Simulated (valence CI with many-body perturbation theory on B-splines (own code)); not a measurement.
## Hyperfine factors and g values of Sg LVI

Computed by relativistic CI+MBPT: five valence electrons over a frozen Dirac-Fock core [Kr] 4d10, radial functions for each j: 7 s, 7 p, 7 d, 7 f, 4 g, 2 h, with the one-electron correlation potential Σ1, the two-electron term Σ2, the three-electron term Σ3, Breit, model QED; selected CI, second order for the rest (own B-spline code, finite nucleus).

No measured spectrum was set against this ion. As an estimate, large intervals hold to a few tenths of a per cent, small ones and those within an open d or f shell to about a per cent. Among the levels kept, up to 470 cm⁻¹ of a level comes from second order outside the variational space, and about a tenth of that is noise between levels of different J, which matters for small intervals. Only levels of the ground parity were solved; by the run's estimate the other parity begins above the list, which can be wrong where configurations are misplaced. The start configuration was taken from a lighter ion of the sequence.

A/g_I is the dipole constant over the nuclear g factor μ/I (μ in nuclear magnetons, uniformly magnetised nucleus), B/Q the quadrupole constant per barn. Both hold the static response of the core; the bare values leave it out. Large factors of s and p1/2 electrons are usually good to 5 to 10 %; those of open d and f shells near neutrality can be off by tens of per cent, and small factors of p3/2, d and f electrons come from cancelling terms and can be off by a factor of two or in sign, in half-filled shells by more. B is blank for J = 1/2, where it vanishes, and for nearly pure S terms. Energies count from the lowest level.

Levels are named by their leading jj configuration (3d3/2^4 stands for four electrons in 3d with j = 3/2), which in mixed levels can hold well under half, so a name can repeat and another be missing. Letters in brackets count levels of one name in rising energy.

```tsv
Level	E (cm⁻¹)	g	A/g_I (MHz)	A/g_I bare	B/Q (MHz/b)	B/Q bare
(4f5/2^5) J=5/2	0	0.770	23700	22900	-24500	-22300
(4f5/2^4 4f7/2) J=7/2 [a]	216420	0.982	16100	16300	-20300	-18500
(4f5/2^4 4f7/2) J=5/2 [a]	229580	0.908	19300	19300	-14600	-13000
(4f5/2^4 4f7/2) J=3/2 [a]	237760	0.831	23100	22900	-7400	-6480
(4f5/2^4 4f7/2) J=1/2	256750	-0.018	53000	48600		
(4f5/2^4 4f7/2) J=15/2	262620	0.986	16900	17400	6030	4810
(4f5/2^4 4f7/2) J=9/2 [a]	272600	0.999	16100	16600	-8160	-7570
(4f5/2^4 4f7/2) J=11/2 [a]	285520	0.993	16600	17100	-485	-684
(4f5/2^4 4f7/2) J=13/2	291670	0.985	17000	17400	-1060	-1340
(4f5/2^4 4f7/2) J=7/2 [b]	309170	1.047	14600	15400	1770	1530
(4f5/2^4 4f7/2) J=9/2 [b]	333860	1.053	14800	15600	16800	15000
(4f5/2^4 4f7/2) J=5/2 [b]	351670	1.215	9190	10800	4470	3850
(4f5/2^4 4f7/2) J=11/2 [b]	364370	1.078	14300	15400	32700	29100
(4f5/2^4 4f7/2) J=3/2 [b]	373220	1.461	-377	2340	14200	12600
(4f5/2^3 4f7/2^2) J=9/2 [a]	465010	1.041	13500	14000	-16200	-14700
(4f5/2^4 4f7/2) J=7/2 [c]	472760	1.230	9060	10900	35700	31800
(4f5/2^3 4f7/2^2) J=5/2 [a]	476150	0.917	19300	19400	-16200	-14600
(4f5/2^3 4f7/2^2) J=15/2 [a]	484660	1.049	14700	15500	-3290	-3430
(4f5/2^3 4f7/2^2) J=7/2 [a]	487810	1.065	12400	13000	-233	-205
(4f5/2^3 4f7/2^2) J=3/2 [a]	489110	0.772	23800	23100	430	273
(4f5/2^3 4f7/2^2) J=11/2 [a]	490280	1.044	14100	14800	-11000	-10000
(4f5/2^3 4f7/2^2) J=1/2	492760	0.178	50400	47800		
(4f5/2^3 4f7/2^2) J=13/2 [a]	497620	1.044	14600	15300	-7740	-7210
(4f5/2^3 4f7/2^2) J=17/2 [a]	501640	1.016	15500	16000	15100	13300
(4f5/2^3 4f7/2^2) J=5/2 [b]	514640	1.163	9040	10100	1420	1360
(4f5/2^3 4f7/2^2) J=7/2 [b]	521710	0.976	17600	18100	-2200	-2000
(4f5/2^3 4f7/2^2) J=9/2 [b]	525520	1.078	13100	13900	13500	12000
(4f5/2^3 4f7/2^2) J=15/2 [b]	532250	1.002	15900	16400	2970	2630
(4f5/2^3 4f7/2^2) J=19/2	534500	1.023	15500	16100	23600	20800
(4f5/2^3 4f7/2^2) J=21/2	534650	1.025	15600	16200	31300	27700
(4f5/2^3 4f7/2^2) J=3/2 [b]	535740	1.591	-8370	-5640	9900	8800
(4f5/2^3 4f7/2^2) J=9/2 [c]	536970	1.034	15000	15600	-605	-601
(4f5/2^3 4f7/2^2) J=17/2 [b]	541550	0.995	16500	17000	-288	-244
(4f5/2^3 4f7/2^2) J=11/2 [b]	542620	1.003	16300	16900	-1370	-1310
(4f5/2^3 4f7/2^2) J=13/2 [b]	543480	1.000	16700	17300	349	265
(4f5/2^3 4f7/2^2) J=13/2 [c]	549910	1.010	15600	16100	432	393
(4f5/2^3 4f7/2^2) J=9/2 [d]	559420	1.042	15100	15900	2230	1910
(4f5/2^3 4f7/2^2) J=11/2 [c]	559580	1.124	11600	12600	27100	24200
(4f5/2^3 4f7/2^2) J=5/2 [c]	564800	0.848	22000	21900	11700	10400
(4f5/2^3 4f7/2^2) J=15/2 [c]	575620	1.061	14100	14900	9120	7750
```

The run behind this needed 7.7 min on one thread of Arm Neoverse V2. The host was shared with other jobs, which can slow a run.
